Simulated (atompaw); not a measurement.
# Building the PAW (atompaw) potential for Cm (Z = 96) (PBE, scalar-relativistic).

curium (Cm), PAW, made with atompaw 4.2.0.5 (PBE, scalar-relativistic). Core [Xe] 4f14 5d10, reference 5f7 6s2 6p6 6d1 7s2 7p0. Waves: 6s (bound): rc 2.45 bohr; 7s (bound): rc 1.85 bohr; 6p (bound): rc 2.35 bohr; 7p (bound, empty): rc 3.00 bohr; 6d (bound): rc 3.00 bohr; 6d channel at 0.4 Ry: rc 2.25 bohr; 5f (bound): rc 1.10 bohr; 5f channel at 1.8 Ry: rc 1.10 bohr. Local part: vpsmatchnc scheme with l = 4 at 0 Ry, radius 2.45 bohr. Core correction: smooth core density matched at 1.80 bohr. Augmentation charge: sinc compensation charge, radius 2.95 bohr; PAW radius 3.00 bohr; waves and projectors: custom polynom2 7 10 vanderbiltortho.

All-electron outer shells of the reference configuration (PBE, scalar-relativistic, ld1.x):

| shell | level (eV) | outermost node (bohr) | outermost maximum (bohr) |
| --- | --- | --- | --- |
| 5p | -247.49 | 0.38 | 0.65 |
| 5d | -121.04 | 0.40 | 0.73 |
| 6s | -56.05 | 0.72 | 1.23 |
| 6p | -25.95 | 0.82 | 1.49 |
| 5f | -6.80 | 0.40 | 0.91 |
| 7s | -4.53 | 1.60 | 3.23 |
| 6d | -2.01 | 0.98 | 2.25 |
| 7p | -1.11 | 2.06 | 4.82 |

Does the generator finish with these settings?

No. atompaw 4.2.0.5 stopped with "atompaw: The overlap operator has at least one negative eigenvalue!": the overlap operator built from these waves and projectors is not positive definite.

Run time: the atompaw run behind this lasted 15 s of wall time on one thread (processor not recorded).
